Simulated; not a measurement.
Results of a calculation; reference values are marked as such.
Species: Bh III. Configuration: [Rn] 5f14 6d4 7s1 (the NIST ground configuration). Level of theory: non-relativistic Kohn-Sham, r2SCAN, spin-polarised, spherical densities, point nucleus; open shells are filled with parallel spins first (spin-orbit coupling, left out, can overturn this in heavy ions); meta-GGA in the generalised Kohn-Sham scheme; relativity is left out, which matters for an element this heavy (a radial shooting solver on a logarithmic mesh with Libxc functionals).

X-ray form factor f0, the Fourier transform of the density (f0(0) = 105):

sin(theta)/lambda (1/angstrom),f0 (electrons)
0.05,103.823
0.1,100.639
0.15,96.217
0.2,91.264
0.25,86.227
0.3,81.340
0.4,72.424
0.5,64.822
0.6,58.390
0.8,48.220
1,40.866
1.25,34.444
1.5,29.594
2,21.612

The calculation behind this needed 0.27 s (wall time) on one thread (processor not recorded).
